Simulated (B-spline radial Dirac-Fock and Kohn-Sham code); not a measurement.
**Form factor and incoherent scattering function of Md⁷¹⁺**

System: Md⁷¹⁺ in the configuration [Ar] 3d10 4s2.

The computed values come from an atomic code on a B-spline grid: configuration-average Dirac-Fock orbitals. f₀ is the Fourier transform of the spherical electron density, S the Waller-Hartree incoherent function, and s = sin θ/λ. The electron scattering factor follows from the Mott-Bethe formula f_e = 0.023934 Å⁻¹·(Z − f₀)/s².

| s (Å⁻¹) | f₀ | S | f_e (Å) |
| --- | --- | --- | --- |
| 0 | 30.000 | 0.000 | – |
| 0.05 | 29.991 | 0.010 | 679.810 |
| 0.1 | 29.965 | 0.040 | 170.016 |
| 0.15 | 29.921 | 0.090 | 75.609 |
| 0.2 | 29.859 | 0.159 | 42.567 |
| 0.25 | 29.781 | 0.247 | 27.273 |
| 0.3 | 29.685 | 0.353 | 18.965 |
| 0.35 | 29.573 | 0.476 | 13.955 |
| 0.4 | 29.445 | 0.616 | 10.704 |
| 0.45 | 29.300 | 0.771 | 8.474 |
| 0.5 | 29.140 | 0.941 | 6.880 |
| 0.6 | 28.776 | 1.318 | 4.802 |
| 0.7 | 28.356 | 1.739 | 3.548 |
| 0.8 | 27.884 | 2.194 | 2.734 |
| 0.9 | 27.367 | 2.674 | 2.176 |
| 1 | 26.809 | 3.171 | 1.776 |
| 1.1 | 26.215 | 3.678 | 1.479 |
| 1.2 | 25.592 | 4.190 | 1.253 |
| 1.4 | 24.279 | 5.212 | 0.937 |
| 1.6 | 22.909 | 6.220 | 0.730 |
| 1.8 | 21.521 | 7.208 | 0.587 |
| 2 | 20.144 | 8.175 | 0.484 |
| 2.5 | 16.892 | 10.489 | 0.322 |
| 3 | 14.059 | 12.595 | 0.231 |
| 3.5 | 11.708 | 14.442 | 0.174 |
| 4 | 9.826 | 16.059 | 0.136 |
| 5 | 7.269 | 18.795 | 0.090 |
| 6 | 5.871 | 20.981 | 0.063 |

f₀ starts at the number of electrons, 30, and has fallen to half at s ≈ 2.83 Å⁻¹. The sum of ⟨r²⟩ over the electrons is 0.4787 bohr². For an ion f_e diverges as s goes to zero, because of the net charge.
